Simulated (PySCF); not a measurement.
A series of related open-shell species. All by UKS PBE0 (IGLO-III on C Cl F N, def2-TZVP with uncontracted s and p shells and three added tight s functions on Br Mn, pcH-1 on H) in PySCF, non-relativistic with spin–orbit coupling as a perturbation, on PBE0-D3(BJ)/def2-SVP geometries; isolated species, one conformer each; SCF stability not tested. Couplings are magnitudes for isotopes of over 50 % abundance, averaged over nuclei equivalent by connectivity (but not across a short bond from an atom whose three angles sum to over 350°); populations are Mulliken's. Density functionals tend to give g shifts of 3d metal centres too small in size.

```
                species                    change   ⟨S²⟩      g1      g2      g3       largest spin population on                              largest couplings
Mn(NH2)2 (sextet state)  ligand (both): Cl to NH2  8.766  2.0018  2.0022  2.0022   manganese bonded to 2 N (4.97)  1 × 55Mn 198 MHz, 2 × 14N 5 MHz, 4 × 1H 3 MHz
    MnF2 (sextet state)    ligand (both): Cl to F  8.762  2.0017  2.0021  2.0021   manganese bonded to 2 F (4.89)               1 × 55Mn 222 MHz, 2 × 19F 18 MHz
   MnMe2 (sextet state)   ligand (both): Cl to Me  8.777  2.0017  2.0018  2.0018   manganese bonded to 2 C (5.24)                 1 × 55Mn 196 MHz, 6 × 1H 4 MHz
   MnCl2 (sextet state)   none (reference member)  8.766  2.0017  2.0042  2.0042  manganese bonded to 2 Cl (4.94)                                1 × 55Mn 85 MHz
```

Predict the same entries for `[Br][Mn][Br]` [sextet] (ligand (both): Cl to Br).

⟨S²⟩: 8.768; g1: 2.0017; g2: 2.0100; g3: 2.0100; largest spin population on: manganese bonded to 2 Br (4.96); largest couplings: 1 × 55Mn 67 MHz, 2 × 79Br 5 MHz. The largest Mulliken spin population is on Mn1 (+4.96).

Which has the highest and which the lowest g_iso, and which the widest g anisotropy?

Highest: MnBr2 (sextet state) (2.0073, largest spin population on manganese bonded to 2 Br). Lowest: MnMe2 (sextet state) (2.0018, largest spin population on manganese bonded to 2 C). Widest: MnBr2 (sextet state), g3 − g1 = 0.0083, which alone would spread the powder pattern at 94 GHz over 13.9 mT.

Run times: 5 timed runs behind this (inputs of 3 to 9 atoms) needed 26 s to 5.2 min of wall time each (median 81 s), on one thread of various AMD EPYC, Arm Neoverse and Intel Xeon processors. The hosts were shared, so the times are rough.
